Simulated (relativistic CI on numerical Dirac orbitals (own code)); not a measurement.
# Sensitivity of the levels of Mc11+ to α and to the nuclear radius

These numbers are calculated, not measured: Dirac-Coulomb-Breit CI, KLI orbitals optimised for each configuration, derivatives by finite differences, unscaled Slater integrals, QED left out (own radial code, finite nucleus).

CI space (outside the closed core [Rn] 5f14): 6d⁴, 6d³7s, 6d²7s², 6d³6f, 6d³7p, 6d²7s7p, 6d²7p², 6d³7d. Levels of other configurations are missing.

With x = (α/α₀)² − 1 an excitation energy changes as ω = ω₀ + qx; K = 2q/ω₀ is the relative enhancement. Terms are leading LS components, so labels can repeat. The field-shift factor is F = δν/δ⟨r²⟩ for the transition from the lowest level.

Lowest level 6d⁴ ³P0.

```csv
Level,ω₀ (cm⁻¹),q (cm⁻¹),K,F (GHz/fm²)
6d⁴ ⁵D1,40190.9,43420,2.16,60.4
6d⁴ ⁵D2,56201.2,48090,1.71,75.2
6d⁴ ³F4,56892.5,43970,1.55,56
6d⁴ ⁵D3,61436.2,47320,1.54,67.8
6d⁴ ⁵D0,92028.0,84340,1.83,133
6d⁴ ⁵D2,94316.3,76600,1.62,154
6d⁴ ³H4,96509.7,87160,1.81,122
6d⁴ ⁵D3,98278.5,84960,1.73,126
6d⁴ ³H5,104823.4,86100,1.64,120
6d⁴ ³P1,106310.3,78880,1.48,201
6d⁴ ³H6,109515.7,87000,1.59,116
6d⁴ ³F3,113641.2,80270,1.41,156
6d⁴ ³D2,114047.3,76450,1.34,208
```

At this charge energies of transitions that change n are usually good to better than 1 %, and those within a shell (Δn = 0) to a few per cent. Terms inside the open d or f shell come out 10 to 20 % too wide with unscaled integrals. Levels and lines within the n = 5 or 6 shells can be off by up to 10 % or somewhat more, and those that change n by about 2 %, since core polarisation is missing.
